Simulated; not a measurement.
Calculated with an electronic-structure code (gas phase, PBE0-D4/def2-TZVP geometries, no zero-point term in ΔE). CCSD(T)/CBS is the MP2 limit (def2-TZVPP, def2-QZVPP) plus CCSD(T) − MP2 in def2-TZVPP, frozen cores. This one scheme is used for every species. def2 core potentials past Kr. For Sb, Te outer-core shells are correlated without core-valence functions, which leaves a few kJ/mol of doubt a bond. Each species was taken in one conformer, which may not be the lowest.

Consider the cleavage of the B–Sb bond: `[BH2][SbH][TeH]` + `C=C=N` → `BN=C=C` + `[SbH2][TeH]`.

```csv
species,CCSD/CBS(def2) energy (Eh)
`[BH2][SbH][TeH]`,-534.89861
`C=C=N`,-132.52497
`BN=C=C`,-157.93848
`[SbH2][TeH]`,-509.52505
```

(1) Work out ΔE.

Largest T1 diagnostic among the species: 0.017.

## Answers

(1) ΔE = (-157.93848) + (-509.52505) − (-534.89861) − (-132.52497) = -0.03995 Eh = -104.9 kJ/mol. CCSD(T)/CBS gives -105.0 kJ/mol.

Leaving LDA and LC-ωPBE aside and taking each functional with its dispersion term where it has one, the values, not all of them listed here, spread over 18.0 kJ/mol, from BLYP-D4 to PBE-QIDH. LDA lies −13.0 kJ/mol from PBE without D4. In def2-TZVPP, CCSD(T) changes the Hartree–Fock value by +7.7 kJ/mol (the triples alone add −0.1 kJ/mol) and MP2 changes it by +8.3 kJ/mol.

Wall-clock times of runs on species here (5 to 8 atoms): BLYP-D4/def2-TZVPP single point (4 runs), 0.5 to 2.4 s each on 2 to 4 threads; CCSD(T)/def2-QZVPP single point, 54 s on 4 threads. The processor was Arm Neoverse V2. The hosts were shared with other jobs. The program was a development build.
